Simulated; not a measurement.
The numbers below are computed, except where a source is named.
Problem. Isoelectronic series with 3 electrons, each ion in its NIST ground configuration. Level of theory: Dirac Kohn-Sham, PBE, spin-unpolarised, spherical densities, point nucleus (a radial shooting solver on a logarithmic mesh with Libxc functionals). Total energies (hartree) and orbital eigenvalues (hartree):

| ion | configuration | E (hartree) | 2s1/2 | 1s1/2 |
|---|---|---|---|---|
| Li | [He] 2s1 | -7.45220 | -0.10562 | -1.90561 |
| K16+ | [He] 2s1 | -388.64843 | -36.79406 | -161.5926 |
| Co24+ | [He] 2s1 | -800.36110 | -79.76419 | -339.5427 |
| Br32+ | [He] 2s1 | -1365.07284 | -139.8675 | -585.2461 |
| Sb48+ | [He] 2s1 | -2982.57411 | -315.2955 | -1292.255 |
| Pr56+ | [He] 2s1 | -4056.6429 | -433.4441 | -1762.605 |
| Ho64+ | [He] 2s1 | -5327.8623 | -574.5939 | -2319.471 |
| Re72+ | [He] 2s1 | -6817.9773 | -741.6750 | -2972.087 |
| Bi80+ | [He] 2s1 | -8556.6808 | -938.7132 | -3733.047 |
| Pa88+ | [He] 2s1 | -10585.7269 | -1171.407 | -4620.026 |
| Es96+ | [He] 2s1 | -12966.4486 | -1448.184 | -5658.927 |

Estimate the row of Tc40+ ([He] 2s1).

Solution. E (hartree) -2089.44309; 2s1/2 -217.9769; 1s1/2 -901.5274.

Run times: 12 timed runs behind this needed 0.03 to 0.04 s of wall time each (median 0.04 s), on one thread (processor not recorded).
